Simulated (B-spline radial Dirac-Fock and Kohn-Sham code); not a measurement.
Sg⁹³⁺: scattering cross sections and density moments

System: seaborgium as Sg⁹³⁺, [Ne] 3s2 3p1 (predicted ground configuration).

Method: Dirac-Fock orbitals of the configuration average with a finite nucleus. Computed with a radial atomic solver.

| Property | Result |
| --- | --- |
| Sum of ⟨r⟩ | 0.7019 bohr |
| Sum of ⟨r²⟩ | 0.06237 bohr² |
| Sum of ⟨1/r⟩ | 653.60 per bohr |
| Langevin diamagnetic susceptibility | -0.0494 × 10⁻⁶ cm³/mol |
| Lamb shielding (α²/3)Σ⟨1/r⟩ | 11600 ppm |

Coherent scattering is the Thomson cross section weighted by f₀², without anomalous dispersion; incoherent scattering is Klein-Nishina weighted by S. The Lamb formula is the non-relativistic shielding expression. Electron correlation is left out. A dash stands where the photon energy is too low for the impulse approximation behind that column.

```
hν (keV)  coherent (b)  incoherent (b)  incoherent per electron (b)
       2         112.3               –                            –
      20         103.0               –                            –
      30         93.48               –                            –
      50         73.17               –                            –
     100         40.28           2.634                        0.203
     200         16.24           3.316                        0.255
     500         3.831           3.138                        0.241
    1000         1.123           2.531                        0.195
```

Incoherent scattering overtakes coherent scattering between 500 and 1000 keV.
